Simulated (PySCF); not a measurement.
Species: `P(c1sccc1)=C(C)C`. The columns A, B, C and D hold Mulliken, IAO, Hirshfeld and ESP-fitted charges (e) of one PBE0/pcSseg-1 density (PySCF), in a shuffled order. Coordinates in Å (GFN2-xTB); the density's dipole moment is (-0.16, 1.07, -0.62) D.

```tsv
atom	x	y	z	A	B	C	D
C1	-3.023	-0.992	0.298	-0.412	-0.121	-0.625	-0.162
C2	-1.677	-0.378	0.066	-0.203	-0.033	+0.385	-0.639
C3	-1.685	0.929	-0.656	-0.431	-0.127	-0.401	-0.200
P4	-0.351	-1.246	0.652	+0.334	+0.057	-0.324	+0.516
C5	1.136	-0.307	0.265	-0.373	-0.096	+0.087	-0.584
C6	2.371	-0.837	0.557	-0.172	-0.073	-0.054	-0.011
C7	3.445	0.011	0.235	-0.183	-0.072	-0.329	-0.041
C8	3.031	1.192	-0.295	-0.316	-0.081	-0.204	-0.268
S9	1.324	1.288	-0.417	+0.335	+0.130	+0.013	+0.250
H10	-3.655	-0.314	0.874	+0.150	+0.047	+0.169	+0.132
H11	-3.524	-1.178	-0.654	+0.150	+0.047	+0.168	+0.133
H12	-2.940	-1.934	0.837	+0.150	+0.041	+0.193	+0.120
H13	-2.696	1.180	-0.970	+0.147	+0.047	+0.136	+0.121
H14	-1.311	1.731	-0.018	+0.161	+0.037	+0.110	+0.154
H15	-1.044	0.899	-1.539	+0.160	+0.035	+0.101	+0.154
H16	2.488	-1.815	0.990	+0.164	+0.052	+0.153	+0.097
H17	4.479	-0.243	0.390	+0.165	+0.057	+0.208	+0.095
H18	3.623	2.022	-0.626	+0.175	+0.055	+0.213	+0.132
```

Question: Which column most likely holds the ESP-fitted charges?

Answer: C. Σ q r misses the density's dipole by 0.04 D (C), 0.69 D (B), 1.50 D (A), 2.46 D (D). Charges fitted to the outside potential are the only set here that is tied to the molecule's multipoles.

Question: And the Hirshfeld charges?

Answer: B. The mean sizes are 0.067 e (B), 0.212 e (D), 0.215 e (C), 0.232 e (A), and Hirshfeld charges are commonly the smallest of these schemes.

As computed, A = IAO, B = Hirshfeld, C = ESP-fitted, D = Mulliken. Hydrogens on carbon: IAO +0.15 to +0.17, Hirshfeld +0.03 to +0.06, ESP-fitted +0.10 to +0.21, Mulliken +0.09 to +0.15 e.

The ESP scheme is a least-squares fit of atom-centred charges to the potential on four shells outside the van der Waals surface, with the total charge fixed. The Hirshfeld scheme weights the molecular density at each point by an atom's share of the summed free-atom densities.

One conformer (not necessarily the lowest) at the GFN2-xTB geometry, without solvent, vibrations or thermal averaging.

Shape of the structure used: `[CH3:1][C:2]([CH3:3])=[P:4][c:5]1[cH:6][cH:7][cH:8][s:9]1`: C2–P4–C5–C6 -176°.

The PBE0/pcSseg-1 NMR shielding run behind this (18 atoms in its input) took 51 s on one thread of Intel Xeon Platinum 8488C, with a peak memory of 0.88 GiB. The host was shared, so the time is rough.
